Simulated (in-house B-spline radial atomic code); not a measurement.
## Ra IV (Ra3+): [Xe] 4f14 5d10 6s2 6p5

Method: Dirac-Kohn-Sham HSE06, spherical fractional occupations, Fermi nucleus of rms radius 5.7211 fm. Calculated with a B-spline radial code for spherical atoms.

Effective charges: Z_r = [3n² - l(l+1)]/(2<r>) from the radius, Z_e = n√(-2ε) from the energy, and Slater's rules. Values are occupation-weighted means over j. An effective charge above Z reflects the relativistic contraction of the inner shells.

```csv
shell,electrons,ε (eV),<r> (bohr),Z_r,Z_e,Slater
1s,2,-104110,0.01457,102.97,87.48,87.70
2s,2,-19180,0.06046,99.25,75.09,83.85
2p,6,-16419,0.05568,89.80,69.48,83.85
3s,2,-4795.3,0.1572,85.90,56.32,76.75
3p,6,-4003.3,0.1597,78.28,51.46,76.75
3d,10,-3158.5,0.1463,71.77,45.71,66.85
4s,2,-1205.8,0.3437,69.84,37.66,60.25
4p,6,-941.71,0.3664,62.77,33.28,60.25
4d,10,-628.18,0.3841,54.68,27.18,48.85
4f,14,-303.91,0.3879,46.40,18.90,37.45
5s,2,-273.19,0.7339,51.10,22.41,30.35
5p,6,-192.62,0.8225,44.38,18.81,30.35
5d,10,-96.152,0.9944,34.70,13.29,16.85
6s,2,-60.002,1.656,32.60,12.60,10.60
6p,5,-40.186,1.991,26.62,10.31,10.60
```

The least bound orbital is 6p3/2 at -38.07 eV, and it is also the most diffuse (<r> = 2.059 bohr).

Spin-orbit splittings of the orbital energies (j = l + 1/2 above j = l - 1/2 when positive): 2p 3076 eV, 3p 702.1 eV, 3d 145.3 eV, 4p 179.3 eV, 4d 33.38 eV, 4f 8.279 eV, 5p 39.27 eV, 5d 5.636 eV, 6p 6.336 eV.

For the 1s electron the small component carries 11.5 % of the norm, the zero-frequency Breit interaction raises the level by 437.8 eV, self-energy by 293.3 eV, and vacuum polarisation lowers it by 68.62 eV.

Caution: exact exchange at fractional occupations of open shells leaves self-interaction of up to several eV.

Cost: the calculation behind this took 4.8 s of wall time on one thread (processor not recorded).
